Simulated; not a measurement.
Values are calculated unless marked as measured or tabulated.
All-electron atom: Fm23.3+ in [Kr] 4d10 4f14 5s1.7 5p6 5d9 (fractional occupations, a model configuration).

Code: a radial shooting solver on a logarithmic mesh with Libxc functionals. Model: scalar-relativistic Kohn-Sham, SCAN, spin-unpolarised, spherical densities, finite nucleus; meta-GGA in the generalised Kohn-Sham scheme; Fermi nuclear charge, rms radius 5.89 fm (estimated from 0.836 A^(1/3) + 0.57 fm).

Energy parts (hartree):
total: -34503.5075
kinetic: 42200.0430
electron-nucleus: -87189.9423
Hartree: 11015.0250
exchange-correlation: -528.6332

Orbitals (lengths in bohr, moments of r in powers of bohr; <r^-3> diverges for s and p1/2; r(90%) holds 90 % of the orbital's charge):
orbital  occ.  eigenvalue (hartree)  <r^-3>       <r^4>  <1/r>  r(90%)
1s          2             -5265.426       -   1.240e-07  143.8  0.0224
2s          2             -1035.955       -  0.00001622  33.98  0.0789
2p          6             -836.6847   68380  0.00001625  26.92  0.0789
3s          2             -284.5996       -   0.0005689  12.42   0.191
3p          6             -230.1396   17180   0.0007292  10.47   0.204
3d         10             -188.7384    1750   0.0005719  9.592   0.193
4s          2             -91.25586       -     0.01091  5.450   0.398
4p          6             -73.41392    4757     0.01576  4.691   0.437
4d         10             -57.52392   451.6     0.01920  4.235   0.461
4f         14             -41.58198   104.8     0.01889  3.902   0.461
5s        1.7             -35.94911       -      0.1600  2.579   0.775
5p          6             -29.93363    1347      0.2444  2.244   0.863
5d          9             -24.01970   120.5      0.3664  1.984   0.958

The highest occupied level is 5d at -653.61 eV. The electron density at the nucleus is 1.367e+07 e/bohr^3 (large components only).

Timing: the calculation behind this took 0.21 s (wall time) on one thread (processor not recorded).
